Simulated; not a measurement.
Rg, 111 electrons, occupied as [Rn] 5f14 6d10 7s1 (a chosen configuration; the ground configuration is not known). Method: Dirac Kohn-Sham, PBE, spin-unpolarised, spherical densities, point nucleus; computed with a radial shooting solver on a logarithmic mesh with Libxc functionals.

Normalised radial functions P(r) = r R(r) (large component), r in bohr:

r,5f5/2,5f7/2,6d3/2
0.0007346,0.0000,0.0000,0.0000
0.001012,0.0000,0.0000,0.0001
0.001404,0.0000,0.0000,0.0002
0.001934,0.0000,0.0000,0.0003
0.002685,0.0000,0.0000,0.0007
0.003727,0.0000,0.0000,0.0013
0.005132,0.0001,0.0000,0.0027
0.007124,0.0002,0.0001,0.0056
0.009811,0.0006,0.0004,0.0113
0.01362,0.0019,0.0014,0.0228
0.01876,0.0055,0.0043,0.0439
0.02604,0.0157,0.0130,0.0808
0.03586,0.0414,0.0356,0.1331
0.04978,0.1032,0.0920,0.1898
0.06855,0.2261,0.2072,0.2068
0.09516,0.4330,0.4070,0.1198
0.131,0.6621,0.6373,-0.0834
0.1819,0.7374,0.7314,-0.2710
0.2525,0.3971,0.4254,-0.1807
0.3478,-0.3516,-0.2977,0.1903
0.4828,-1.1049,-1.0591,0.4167
0.6648,-1.2989,-1.2895,0.1068
0.9229,-0.9360,-0.9578,-0.4944
1.271,-0.4547,-0.4814,-0.8336
1.764,-0.1433,-0.1588,-0.7640
2.43,-0.0295,-0.0348,-0.4939
3.373,-0.0033,-0.0042,-0.2347
4.645,-0.0002,-0.0003,-0.0839
6.448,0.0000,0.0000,-0.0197
8.88,0.0000,0.0000,-0.0028
12.33,0.0000,0.0000,-0.0002

5f5/2: eigenvalue -65.369 eV, 1 radial node at r = 0.303 bohr, <r> = 0.724 bohr, 90 % of the charge inside 1.09 bohr. 5f7/2: eigenvalue -59.554 eV, 1 radial node at r = 0.309 bohr, <r> = 0.741 bohr, 90 % of the charge inside 1.12 bohr. 6d3/2: eigenvalue -8.135 eV, 3 radial nodes at r = 0.117, 0.299, 0.706 bohr, <r> = 1.76 bohr, 90 % of the charge inside 2.71 bohr.

Timing: the calculation behind this took 0.25 s (wall time) on one thread of Arm Neoverse V2. The host was shared, so the time is rough.
